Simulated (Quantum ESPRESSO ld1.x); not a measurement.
The numbers below are computed, except where a source is named.
The aim is neutral curium in [Rn] 5f7 6d1 7s2. This ld1.x (Quantum ESPRESSO 7.5) run was made with `OMP_NUM_THREADS=1 ld1.x < ld1.in > ld1.out`. Can the result be used? Name any fault.

```
 &input
    zed=96.0,
    iswitch=1,
    rel=2,
    dft='HF',
    config='[Rn] 5f7 6d1 7s2',
    lsmall=.true.,
    prefix='ld1',
    max_out_wfc=37,
    file_charge='ld1.rho',
 /
```

Output (excerpt):

```
     Program LD1 v.7.5 starts

 %%%%%%%%%%%%%%%%%%%%%%%%%%%%%%%%%%%%%%%%%%%%%%%%%%%%%%%%%%%%%%%%%%%%%%%%%%%%%%
     Error in routine ld1_setup (1):
     HF not implemented yet
 %%%%%%%%%%%%%%%%%%%%%%%%%%%%%%%%%%%%%%%%%%%%%%%%%%%%%%%%%%%%%%%%%%%%%%%%%%%%%%

     stopping ...
```

Answer. No (refused). The line at issue: dft='HF'. The program stops in ld1_setup with "HF not implemented yet": ld1.x has no Hartree-Fock; KLI and OEP are its exact-exchange options. The sound input gives -31351.08 hartree.
